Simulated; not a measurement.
Reactions of BClH6OSi2, SMILES `B[SiH](Cl)O[SiH3]`.

Isolated molecules relaxed with PBE0-D4/def2-TZVP; ΔE leaves out vibrations. CCSD(T)/CBS adds triple-zeta CCSD(T) − MP2 to the extrapolated MP2 energy (def2 sets, frozen cores). This one scheme is used for every species, atoms too. DFT in def2-TZVPP. Open shells (•) are unrestricted, without spin–orbit coupling. Spin–orbit coupling would lower the free atoms: a little for B, Cl, O, Si. Elements past krypton have def2 core potentials. Bonds to Br, Sn are less sure, by a few kJ/mol each and by 10 to 20 or more in all where they break to atoms, as the def2 sets lack core-valence functions. Scalar relativity is left out up to krypton. Each species was taken in one conformer, which may not be the lowest. Close contacts that the SMILES don't draw, and that count in the energies: Cl···B 2.33 Å in `B[Si](O)([SiH3])Cl`; Br···B 2.50 Å in `B[SiH](Cl)Br`; Cl···B 2.18 Å in `B[SiH](N)Cl`.

```
                                                       reaction  PBE0-D4 (kcal/mol)  PBE-D4 (kcal/mol)  MP2/CBS(def2) (kcal/mol)  CCSD(T)/CBS(def2) (kcal/mol)
             `B[SiH](Cl)O[SiH3]` → B• + Cl• + 6 H• + O• + 2 Si•               870.7              876.1                     892.8                         881.4
                     `B[SiH](Cl)O[SiH3]` → `B[Si](O)([SiH3])Cl`                21.1               16.6                      28.8                          27.9
          `B[SiH](Cl)O[SiH3]` + CH₄ → `B[SiH](C)Cl` + `O[SiH3]`                27.2               26.2                      29.4                          29.2
     `B[SiH](Cl)O[SiH3]` + SiH₄ → `B[SiH]([SiH3])O[SiH3]` + HCl                23.7               22.0                      29.1                          26.5
         `B[SiH](Cl)O[SiH3]` + HBr → `B[SiH](Cl)Br` + `O[SiH3]`                 2.0               -0.6                       3.8                           5.7
         `B[SiH](Cl)O[SiH3]` + HCl → `[SiH3]O[SiH](Cl)Cl` + BH₃               -28.1              -26.5                     -32.7                         -29.9
          `B[SiH](Cl)O[SiH3]` + H₂S → `[SiH3]O[SiH](S)Cl` + BH₃               -18.8              -17.7                     -22.5                         -19.8
      `B[SiH](Cl)O[SiH3]` + `C=O` → `O=C[SiH](Cl)O[SiH3]` + BH₃                -0.2                0.0                      -2.6                          -1.6
`B[SiH](Cl)O[SiH3]` + `[SnH4]` → `B[SiH](Cl)[SnH3]` + `O[SiH3]`                15.4               10.5                      16.9                          19.3
          `B[SiH](Cl)O[SiH3]` + NH₃ → `B[SiH](N)Cl` + `O[SiH3]`                11.2                8.2                      14.3                          15.5
```

Largest T1 diagnostic: 0.015, for `C=O`.

Wall times of runs on species here (2 to 14 atoms): PBE-D4/def2-TZVPP single point (20 runs), 0.2 to 4.1 s each; PBE0-D4/def2-TZVPP single point (20 runs), 0.2 to 5.5 s each; PBE0-D4/def2-TZVP relaxation (20 runs), 0.6 s to 4.2 min each; PBE0-D4/def2-TZVP vibrational analysis (17 runs), 1.5 s to 3.4 min each; CCSD(T)/def2-TZVPP single point (20 runs), 0.25 s to 11 min each. They ran on 2 to 4 threads of various AMD EPYC, Arm Neoverse and Intel Xeon processors (where recorded). Some hosts were shared with other jobs. The program was a development build.
